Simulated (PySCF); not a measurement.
Al(H)3(HOMe) (CH7AlO), SMILES OC.[AlH3] (of its parts, which are bonded in the computed structure), neutral, multiplicity 1.

Geometry: B3LYP-D3(BJ)/def2-SVP.

Computed with IEF-PCM-ωB97X/def2-SVP run with PySCF.

The values are the electrostatic part of the solvation free energy, E(continuum) − E(gas) at the gas-phase geometry, in a cavity of scaled van der Waals radii (PySCF's table); cavitation and dispersion terms are not included. A continuum can't describe solvent molecules that bind to the metal. In vacuum the orbital gap is 11.94 eV. The dipole moment in vacuum is 5.37 D.

Computed values in water (ε = 78.36), chloroform (ε = 4.71), methanol (ε = 32.61):
```
solvent         ε  ΔG(elec) (kcal/mol)  dipole (D)  gap (eV)
----------  -----  -------------------  ----------  --------
water       78.36                -11.7        6.21     12.69
chloroform   4.71                 -8.5        5.99     12.53
methanol    32.61                -11.4        6.19     12.67
```
